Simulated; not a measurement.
Isolated molecules relaxed with PBE0-D4/def2-TZVP; ΔE leaves out vibrations. CBS: MP2 limit from def2 TZ/QZ plus the TZ coupled-cluster correction, frozen cores. Functionals use def2-TZVPP. B3LYP here is the variant with VWN-RPA as its local correlation; programs differ in this. For Ge, Mg outer-core shells are correlated without core-valence functions, which leaves a few kJ/mol of doubt a bond. Scalar relativity is left out up to krypton. One conformer a species, not always the lowest.

Reaction (redistribution): `[SiH3][O][Mg][O][SiH3]` + `B[CH](C)[GeH3]` → `B[CH]([SiH3])[GeH3]` + `C[O][Mg][O][SiH3]`

`[SiH3][O][Mg][O][SiH3]`:

```xyz
11

Si   -0.744    3.283   -0.453
O    -0.395    1.724   -0.231
Mg   -0.006    0.000    0.007
O     0.385   -1.724    0.245
Si    0.745   -3.283    0.452
H    -1.673    3.784    0.601
H     0.488    4.124   -0.407
H    -1.396    3.508   -1.776
H     0.077   -3.836    1.666
H     0.304   -4.098   -0.718
H     2.215   -3.481    0.613
```

`B[CH](C)[GeH3]`:

```xyz
13

B    -0.596   -1.374   -0.415
C     0.500   -0.336   -0.237
C     0.672    0.797   -1.236
Ge   -0.357    0.333    1.473
H    -0.578   -2.390    0.223
H    -1.541   -1.144   -1.117
H     1.451   -0.720    0.141
H    -0.295    1.196   -1.551
H     1.178    0.431   -2.135
H     1.265    1.626   -0.843
H     0.354   -0.285    2.684
H    -1.859    0.003    1.556
H    -0.195    1.861    1.456
```

`B[CH]([SiH3])[GeH3]`:

Cartesian coordinates in Å:
```
B -1.464 -0.747 -0.344
C 0.045 -0.512 -0.423
Si 1.038 -0.820 1.131
Ge 0.014 1.462 -0.717
H -2.073 -0.383 0.625
H -2.072 -1.230 -1.255
H 0.530 -0.941 -1.304
H 2.384 -0.187 1.040
H 1.234 -2.279 1.345
H 0.322 -0.248 2.300
H 0.136 2.183 0.633
H -1.294 1.897 -1.404
H 1.200 1.804 -1.628
```

`C[O][Mg][O][SiH3]`:

```xyz
11

C    -0.179   -3.182    0.723
O    -0.103   -1.842    0.417
Mg   -0.007   -0.135    0.033
O     0.090    1.607   -0.359
Si    0.178    3.174   -0.722
H     0.693   -3.735    0.346
H    -0.223   -3.349    1.809
H    -1.073   -3.649    0.286
H    -1.010    3.619   -1.509
H     0.241    4.015    0.510
H     1.393    3.478   -1.534
```

Q: Is it downhill or uphill in electronic energy at CCSD(T)/CBS, and by how much? (An estimate is asked.)

A: Computed: Uphill: ΔE = +38.6 kcal/mol.

Q: What do these levels give: ωB97M-V, r2SCAN, B3LYP, MP2/def2-TZVPP, CCSD/def2-TZVPP, HF/def2-QZVPP? (Best estimate.)

A: The calculation gave: ωB97M-V 37.0, r2SCAN 37.4, B3LYP 37.3, MP2/def2-TZVPP 39.1, CCSD/def2-TZVPP 38.0, HF/def2-QZVPP 38.7 kcal/mol.

Largest T1 diagnostic among the species: 0.012.

From PBE to PBE0 (25 % exact exchange), in def2-TZVPP and without D4, ΔE moves by +0.8 kcal/mol.

Wall-clock times of runs on species here (11 to 13 atoms): PBE0-D4/def2-TZVPP single point (4 runs), 2.5 to 4.2 s each; B97M-V/def2-TZVPP single point (2 runs), 7.5 to 9.5 s each; wB97M-V/def2-TZVPP single point (4 runs), 10 to 17 s each; PBE0-D4/def2-TZVP relaxation (4 runs), 12 to 96 s each; PBE0-D4/def2-TZVP vibrational analysis (2 runs), 2 to 2.2 min each; CCSD(T)/def2-TZVPP single point (4 runs), 3 to 4.6 min each. They ran on 4 threads of Arm Neoverse V1 or Arm Neoverse V2. The hosts were shared, so the times are rough. The program was a development build.
